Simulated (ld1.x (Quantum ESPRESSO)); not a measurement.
## Rh (Z = 45): PAW pseudisation with PBE, scalar-relativistic reference atom.

- Element: Rh
- Generator: ld1.x (Quantum ESPRESSO) 7.5
- Type: PAW
- Functional: PBE
- Relativity: scalar-relativistic
- Frozen core: [Ar] 3d10
- Valence charge: 17
- Reference configuration: 4s2 4p6 4d8 5s1 5p0
- Partial waves: 4s (bound): rcut 1.55, rcutus 2.05 bohr; 5s (bound): rcut 1.55, rcutus 2.05 bohr; 4p (bound): rcut 1.75, rcutus 2.05 bohr; 5p (bound, empty): rcut 1.75, rcutus 2.05 bohr; 4d (bound): rcut 1.15, rcutus 1.30 bohr; 4d channel at 3.55 Ry: rcut 1.15, rcutus 1.30 bohr
- Local potential: all-electron potential smoothed inside 1.05 bohr (lloc = -1)
- Core correction: Bessel-smoothed model core inside 1.00 bohr
- Augmentation charge: PSQ, inside the norm-conserving radii

All-electron outer shells of the reference configuration (PBE, scalar-relativistic, ld1.x):

```json
{"shell": "3p", "level (eV)": "-482.86", "outermost node (bohr)": "0.15", "outermost maximum (bohr)": "0.34"}
{"shell": "3d", "level (eV)": "-300.61", "outermost node (bohr)": "–", "outermost maximum (bohr)": "0.29"}
{"shell": "4s", "level (eV)": "-82.49", "outermost node (bohr)": "0.47", "outermost maximum (bohr)": "0.88"}
{"shell": "4p", "level (eV)": "-50.42", "outermost node (bohr)": "0.47", "outermost maximum (bohr)": "0.94"}
{"shell": "4d", "level (eV)": "-5.94", "outermost node (bohr)": "0.46", "outermost maximum (bohr)": "1.14"}
{"shell": "5s", "level (eV)": "-4.30", "outermost node (bohr)": "1.19", "outermost maximum (bohr)": "2.63"}
{"shell": "5p", "level (eV)": "-0.85", "outermost node (bohr)": "1.35", "outermost maximum (bohr)": "3.93"}
```

What the tests gave:

- Configuration tests: test run stopped at test 4 of 7 (negative rho), 1 before it not solved; not counted: 4s2 4p6 4d6 5s0 5p0 (solver errors, printed error -2951 eV)
- Lowest eigenvalue of the overlap operator: -0.60 (p channel); it is negative, so in a basis up to 400 Ry S is not positive definite and the file is unfit for use
- Density cutoff estimated by the generator: 314 Ry

The ghost test of this file was not conclusive. Its overlap operator is not positive definite in a basis up to 400 Ry (lowest eigenvalue s -0.11, p -0.60), so the file is unfit for use: the generalised eigenproblem breaks down once the basis is large enough, and its test numbers describe a broken file.

Generation and tests took about 4.2 s on one core of a shared server CPU.
